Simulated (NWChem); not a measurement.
Species: AlAsH₆; SMILES of its parts [AlH3].[AsH3]

```xyz
8

Al     0.0000     1.9307    -0.1845
H      0.0174     2.5671     1.2841
H      1.3682     1.8635    -1.0126
H     -1.3869     1.8671    -0.9813
As     0.0044    -0.5851     0.5895
H     -1.1290    -1.1096     1.4388
H      1.1418    -1.1082     1.4342
H      0.0029    -1.6871    -0.4433
```
Atoms are numbered in this order, from 1.

Results from NWChem. Pople sets run with spherical d functions. STO-3G and 3-21G are far too small for this property and stand as cheap habits. The geometry was optimised at PBE0/def2-SVP. Field at 589 nm.

Problem. Order these runs by computing time, cheapest first, and give rough ratios: B3LYP/STO-3G; B3LYP/def2-TZVPD; B3LYP/def2-SVP.

Solution. B3LYP/STO-3G (1), B3LYP/def2-SVP (6), B3LYP/def2-TZVPD (40). Ratios are rough, from one shared machine; the cheapest took about 16 core-seconds (a rough figure). What differs between the cheapest and the dearest: isotropic polarisability (bohr³) 25.4 → 74.4; anisotropy (bohr³) 3.5 → 23.1.
